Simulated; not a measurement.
Reactions of `O[SiH2][SiH2]O`.

Computed with an electronic-structure code on PBE0-D4/def2-TZVP structures; ΔE is electronic, products minus reactants. CCSD(T)/CBS is the MP2 limit (def2-TZVPP, def2-QZVPP) plus CCSD(T) − MP2 in def2-TZVPP, frozen cores. Functionals use def2-TZVPP. B3LYP here is the variant with VWN-RPA as its local correlation; programs differ in this. Elements past krypton have def2 core potentials. For Ga, Ge, I, Se outer-core shells are correlated without core-valence functions, which leaves a few kJ/mol of doubt a bond. Scalar relativity is left out up to krypton. Each species was taken in one conformer, which may not be the lowest.

| reaction | CCSD(T)/CBS(def2) (kcal/mol) |
| --- | --- |
| `O[SiH2][SiH2]O` + `N=C(N)[SeH]` → `O[SiH2][SiH2][SeH]` + `N=C(N)O` | 0.9 |
| `O[SiH2][SiH2]O` + `[NH2][GaH][O][SiH3]` → `[NH2][GaH][O][SiH2]O` + `O[SiH2][SiH3]` | -9.2 |
| `O[SiH2][SiH2]O` + `C=[CH][AlH][CH3]` → `C=C[SiH2][SiH2]O` + `[CH3][AlH][OH]` | -14.0 |
| `O[SiH2][SiH2]O` + H₂Se → `O[SiH2][SeH]` + `O[SiH3]` | ? |
| `O[SiH2][SiH2]O` + `OC(O)=CCl` → `O[SiH2]/C(O)=C\Cl` + `O[SiH2]O` | -41.5 |
| `O[SiH2][SiH2]O` + HI → `O[SiH2]I` + `O[SiH3]` | -26.1 |
| `O[SiH2][SiH2]O` + `O[Si](O)(O)S` → `O[SiH2]S[Si](O)(O)O` + `O[SiH3]` | ? |
| `O[SiH2][SiH2]O` + `[CH3][AlH][OH]` → `[CH3][AlH][O][SiH2]O` + `O[SiH3]` | ? |
| `O[SiH2][SiH2]O` + `[BH2][Al]([CH3])[CH2]C` → `B[SiH2][SiH2]O` + `C[CH2][Al]([CH3])[OH]` | -20.7 |
| `O[SiH2][SiH2]O` + `C[N]([GeH3])[SiH](O)F` → `C[N]([GeH3])[SiH2]O` + `O[SiH2][SiH](O)F` | 3.3 |

Problem. Fill in the missing values. (Best estimate.)

Solution. Computed: `O[SiH2][SiH2]O` + H₂Se → `O[SiH2][SeH]` + `O[SiH3]`: -20.1 kcal/mol; `O[SiH2][SiH2]O` + `O[Si](O)(O)S` → `O[SiH2]S[Si](O)(O)O` + `O[SiH3]`: -22.8 kcal/mol; `O[SiH2][SiH2]O` + `[CH3][AlH][OH]` → `[CH3][AlH][O][SiH2]O` + `O[SiH3]`: -35.5 kcal/mol.

Largest T1 diagnostic: 0.014, for `B[SiH2][SiH2]O`.

Wall times of runs on species here (2 to 15 atoms): PBE0-D4/def2-TZVPP single point (27 runs), 0.35 to 14 s each on 2 to 4 threads, plus one NVIDIA H100 GPU for 3 of the runs; PBE0-D4/def2-TZVP vibrational analysis (19 runs), 3.6 s to 3.8 min each on 2 to 4 threads. They ran on various AMD EPYC, Arm Neoverse and Intel Xeon processors (where recorded). Some hosts and some GPUs were shared with other jobs. The program was a development build.
